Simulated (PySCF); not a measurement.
Broadened absorption spectrum of C7H7NS

Compound: C₇H₇NS.
SMILES: `c1cc(ccc1/C=N\[H])S`

Computed with PySCF 2.14.0, density-fitted response routines, TDDFT PBE0/def2-SVPD, vertical, gas phase, core orbitals frozen in the response. Geometry: GFN2-xTB, one conformer, isolated molecule. Torsions of this conformer, `[H]/[N:1]=[CH:2]\[c:3]1[cH:4][cH:5][c:6]([SH:7])[cH:8][cH:9]1`: N1–C2–C3–C4 -176°, H–S7–C6–C5 0°.

Broadening: Gaussians 0.25 eV wide at half height, area fixed by f = 4.319×10⁻⁹ ∫ε dν̃. The cross-section is σ = 3.8235×10⁻²¹ ε cm², given in Mb (10⁻¹⁸ cm²). The width is an assumption, not a result. The curve ends short of the highest state used, and states not computed would add to its high-energy end.

```
λ (nm)  σ (Mb)
 241.7    0.54
 242.9    0.63
 244.2    0.85
 245.4    1.28
 246.6    2.07
 247.8    3.38
 249.0    5.41
 250.2    8.31
 251.4   12.17
 252.7   17.42
 253.9   23.05
 255.1   29.10
 256.3   35.14
 257.5   40.72
 258.7   45.50
 259.9   49.37
 261.2   52.72
 262.4   55.53
 263.6   58.77
 264.8   63.20
 266.0   69.45
 267.2   77.87
 268.4   88.41
 269.7  101.58
 270.9  114.31
 272.1  126.32
 273.3  136.28
 274.5  143.02
 275.7  145.70
 276.9  143.95
 278.2  137.18
 279.4  127.07
 280.6  114.17
 281.8   99.57
 283.0   84.33
 284.2   69.41
 285.4   55.57
 286.7   42.36
 287.9   32.08
 289.1   23.69
 290.3   17.06
 291.5   12.00
 292.7    8.24
 294.0    5.35
 295.2    3.51
 296.4    2.26
 297.6    1.42
 298.8    0.88
 300.0    0.53
 301.2    0.32
 302.5    0.18
 303.7    0.10
 304.9    0.06
 306.1    0.03
 307.3    0.02
 308.5    0.01
```

(1) Locate the maxima and give the states behind the curve.

(2) On this curve, what absorbance would a 10⁻⁴ mol/L sample give at 248 nm over a 1 cm path?

(3) Coming from long wavelengths, where does ε first pass 100 L mol⁻¹ cm⁻¹?

Answers

(1) 276 nm (4.49 eV), ε about 38000, made up of S2 (98%) (ε in L mol⁻¹ cm⁻¹; maxima over ε = 5, shares over 10%). The states used: S1 4.39 eV (f 0.0031); S2 4.49 eV (f 0.347); S3 4.76 eV (f 0.109); S4 5.16 eV (f 0.0011); S5 5.71 eV (f 0.114); S6 5.73 eV (f 0.0003).

(2) 248 nm is 4.999 eV, where ε is about 960 L mol⁻¹ cm⁻¹, so A = ε c l ≈ 0.096 (Beer–Lambert, with the gas-phase spectrum and the assumed width).

(3) At about 301 nm (4.12 eV), 0.27 eV below S1.

Run time: the TDDFT PBE0/def2-SVPD run behind this (16 atoms in its input) took 46 s (wall time) on one thread of Arm Neoverse V2, with a peak memory of 0.99 GiB. The host was shared with other jobs.
